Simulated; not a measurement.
Am30+, 65 electrons, occupied as [Kr] 4d10 4f14 5s2 5p3.

All-electron calculation, scalar-relativistic Kohn-Sham, PBEsol, spin-polarised, spherical densities, finite nucleus; open shells are filled with parallel spins first (spin-orbit coupling, left out, can overturn this in heavy ions); Fermi nuclear charge, rms radius 5.9048 fm. Program: a radial shooting solver on a logarithmic mesh with Libxc functionals.

Energy parts (hartree):
| part | energy |
|---|---|
| total | -29967.9488 |
| kinetic | 35747.9726 |
| electron-nucleus | -74209.4699 |
| Hartree | 8952.6344 |
| exchange-correlation | -459.0859 |

Orbitals (lengths in bohr, moments of r in powers of bohr; r(max) is where P^2 peaks; r(90%) holds 90 % of the orbital's charge):
| orbital | occ. | eigenvalue (hartree) | r(90%) | r(max) | <r> | <r^2> |
|---|---|---|---|---|---|---|
| 1s up | 1 | -4639.082 | 0.0242 | 0.007666 | 0.01302 | 0.0002391 |
| 1s down | 1 | -4639.040 | 0.0242 | 0.007666 | 0.01302 | 0.0002391 |
| 2s up | 1 | -904.0727 | 0.0854 | 0.04596 | 0.05460 | 0.003554 |
| 2s down | 1 | -904.0498 | 0.0854 | 0.04596 | 0.05460 | 0.003554 |
| 2p up | 3 | -748.7857 | 0.0840 | 0.03962 | 0.05130 | 0.003230 |
| 2p down | 3 | -748.7525 | 0.0840 | 0.03962 | 0.05130 | 0.003230 |
| 3s up | 1 | -253.6474 | 0.207 | 0.1303 | 0.1408 | 0.02272 |
| 3s down | 1 | -253.6210 | 0.207 | 0.1303 | 0.1408 | 0.02272 |
| 3p up | 3 | -210.8136 | 0.218 | 0.1337 | 0.1457 | 0.02463 |
| 3p down | 3 | -210.7847 | 0.218 | 0.1337 | 0.1457 | 0.02463 |
| 3d up | 5 | -175.4422 | 0.205 | 0.1094 | 0.1326 | 0.02054 |
| 3d down | 5 | -175.4143 | 0.205 | 0.1094 | 0.1326 | 0.02054 |
| 4s up | 1 | -87.90808 | 0.431 | 0.2886 | 0.3021 | 0.1029 |
| 4s down | 1 | -87.86358 | 0.431 | 0.2886 | 0.3021 | 0.1029 |
| 4p up | 3 | -73.79137 | 0.469 | 0.3094 | 0.3256 | 0.1202 |
| 4p down | 3 | -73.74204 | 0.469 | 0.3094 | 0.3254 | 0.1201 |
| 4d up | 5 | -60.24879 | 0.494 | 0.3112 | 0.3351 | 0.1289 |
| 4d down | 5 | -60.19213 | 0.493 | 0.3112 | 0.3347 | 0.1285 |
| 4f up | 7 | -46.21996 | 0.495 | 0.2665 | 0.3238 | 0.1213 |
| 4f down | 7 | -46.16053 | 0.494 | 0.2664 | 0.3231 | 0.1206 |
| 5s up | 1 | -40.81467 | 0.814 | 0.5755 | 0.5843 | 0.3800 |
| 5s down | 1 | -40.53120 | 0.813 | 0.5738 | 0.5831 | 0.3787 |
| 5p up | 3 | -35.71186 | 0.887 | 0.6274 | 0.6348 | 0.4498 |
| 5p down | 0 | -35.40677 | 0.888 | 0.6259 | 0.6345 | 0.4496 |
| 5d up | 0 | -30.38648 | 0.963 | 0.6733 | 0.6822 | 0.5227 |
| 5d down | 0 | -30.08499 | 0.965 | 0.6724 | 0.6831 | 0.5243 |
| 6s up | 0 | -23.76418 | 1.33 | 1.003 | 0.9714 | 1.049 |
| 6s down | 0 | -23.60167 | 1.34 | 1.004 | 0.9741 | 1.054 |

The highest occupied level is 5p up at -971.77 eV. The density falls to 0.001 e/bohr^3 at r = 1.39 bohr. The spin density at the nucleus is -129.3 e/bohr^3 (1s -45.9, 2s 13.8, 3s 14.9, 4s 0.7, 5s -112.8). Summed over all electrons, <r^2> = 6.441 bohr^2, which gives a Langevin (diamagnetic) susceptibility term of -5.1 x 10^-6 cm^3/mol. For comparison, the ionisation energy in NIST's Atomic Spectra Database is 980 eV (theoretical). In exact Kohn-Sham theory the highest level is minus the ionisation energy; the functional's error, spin-orbit coupling or QED terms that a run lacks, the filling of open shells and the uncertainty of a tabulated value can all part the two. Spin moment in Bohr magnetons: 3. The electron density at the nucleus is 8.742e+06 e/bohr^3 (large components only).

Time and hardware: the calculation behind this needed 0.25 s (wall time) on one thread (processor not recorded).
